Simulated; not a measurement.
Computed with an electronic-structure code on PBE0-D4/def2-TZVP structures; ΔE is electronic, products minus reactants. CCSD(T)/CBS is the MP2 limit (def2-TZVPP, def2-QZVPP) plus CCSD(T) − MP2 in def2-TZVPP, frozen cores. Functionals use def2-TZVPP. Elements past krypton have def2 core potentials. For In outer-core shells are correlated without core-valence functions, which leaves a few kJ/mol of doubt a bond. One conformer a species, not always the lowest.

`FC(F)(F)C1=CC(C(F)(F)F)=[O+][B-](Cl)(Cl)O1` + `C[NH][In]([F])[F]` → `CNB(Cl)Cl` + `FC(F)(F)C1=CC(C(F)(F)F)=[O+][In-]([F])([F])[O]1`  (redistribution)

Q: Is it downhill or uphill in electronic energy at CCSD(T)/CBS, and by how much? (Best estimate.)

A: The calculation gave: Downhill: ΔE = -130.2 kJ/mol.

Q: What do these levels give: LDA (SPW92), PBE-QIDH, BLYP, MP2/def2-SVP, CCSD(T)/def2-TZVPP, CCSD/CBS(def2)? (Best estimate.)

A: the program gave: LDA (SPW92) -99.4, PBE-QIDH -124.8, BLYP -125.3, MP2/def2-SVP -148.6, CCSD(T)/def2-TZVPP -125.6, CCSD/CBS(def2) -134.1 kJ/mol.

Largest T1 diagnostic among the species: 0.016.

From r2SCAN to r2SCAN0 (25 % exact exchange), in def2-TZVPP and without D4, ΔE moves by −3.4 kJ/mol. Leaving LDA and LC-ωPBE aside and taking each functional with its dispersion term where it has one, the values, not all of them listed here, spread over 27.4 kJ/mol, from BHLYP-D4 to revPBE-D4. LDA lies +16.0 kJ/mol from PBE without D4.

Wall-clock times of runs on species here (9 to 17 atoms): revPBE-D4/def2-TZVPP single point (4 runs), 1.5 to 3.9 s each on 4 to 11 threads, plus one NVIDIA H100 GPU for 2 of the runs; PBE0-D4/def2-TZVP vibrational analysis (2 runs), 92 s to 2.3 min each on 4 threads. They ran on AMD EPYC 7R13 or Arm Neoverse V2. The hosts were shared, and the program was a development build.
